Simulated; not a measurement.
One change: `[CH3][Ga]([SH])[Br]` becomes `[CH3][Ga]([F])[SH]`.

PBE0-D4/def2-TZVP geometries, multiplicity 1. Each molecule was computed in one conformer, which needn't be the lowest.

Scalar relativity is left out up to krypton.

```json
{"property": "HOMO–LUMO gap (ωB97M-V/def2-TZVPP) / eV", "`[CH3][Ga]([SH])[Br]`": "10.65"}
{"property": "LUMO energy (PBE0/def2-TZVPP) / eV", "`[CH3][Ga]([SH])[Br]`": "-1.05"}
{"property": "zero-point energy (PBE0-D4/def2-TZVP) / kJ/mol", "`[CH3][Ga]([SH])[Br]`": "121.9"}
{"property": "HOMO–LUMO gap (B3LYP/def2-TZVPP) / eV", "`[CH3][Ga]([SH])[Br]`": "6.25"}
{"property": "LUMO energy (B3LYP/def2-TZVPP) / eV", "`[CH3][Ga]([SH])[Br]`": "-1.28"}
{"property": "size of the dipole moment (PBE/def2-TZVPP) / D", "`[CH3][Ga]([SH])[Br]`": "1.62"}
```

What does the change do to each property? (Best estimate.)

Computed: 
```json
{"property": "HOMO–LUMO gap (ωB97M-V/def2-TZVPP) / eV", "`[CH3][Ga]([F])[SH]`": "11.06", "shift": "0.41"}
{"property": "LUMO energy (PBE0/def2-TZVPP) / eV", "`[CH3][Ga]([F])[SH]`": "-0.71", "shift": "0.34"}
{"property": "zero-point energy (PBE0-D4/def2-TZVP) / kJ/mol", "`[CH3][Ga]([F])[SH]`": "124.6", "shift": "2.7"}
{"property": "HOMO–LUMO gap (B3LYP/def2-TZVPP) / eV", "`[CH3][Ga]([F])[SH]`": "6.63", "shift": "0.38"}
{"property": "LUMO energy (B3LYP/def2-TZVPP) / eV", "`[CH3][Ga]([F])[SH]`": "-0.98", "shift": "0.30"}
{"property": "size of the dipole moment (PBE/def2-TZVPP) / D", "`[CH3][Ga]([F])[SH]`": "3.27", "shift": "1.65"}
```

With PBE0 the HOMO falls by 0.07 eV and the LUMO rises by 0.34 eV, so the gap widens by about 0.41 eV. PBE moves the HOMO by -0.05 eV and ωB97M-V by -0.09 eV. Dipoles are sizes alone; their direction can turn.

B3LYP here is the variant with VWN-RPA as its local correlation; programs differ in this.

Spin–orbit coupling is left out; it splits and shifts lone-pair levels of the heavy atoms by tenths of an eV.

Positive LUMOs are unbound, so they and the gaps depend on the basis.

Wall times of runs on species here (8 atoms): PBE0-D4/def2-TZVPP single point (2 runs), 2.4 to 2.6 s each; B97M-V/def2-TZVPP single point (2 runs), 6 to 8 s each; wB97M-V/def2-TZVPP single point (2 runs), 8.5 to 9 s each; PBE0-D4/def2-TZVP relaxation (2 runs), 86 to 90 s each; PBE0-D4/def2-TZVP vibrational analysis (2 runs), 93 s to 1.8 min each. They ran on 4 threads of Arm Neoverse V1 or Intel Xeon Platinum 8375C (where recorded). Some hosts were shared, so the times are rough. The program was a development build.
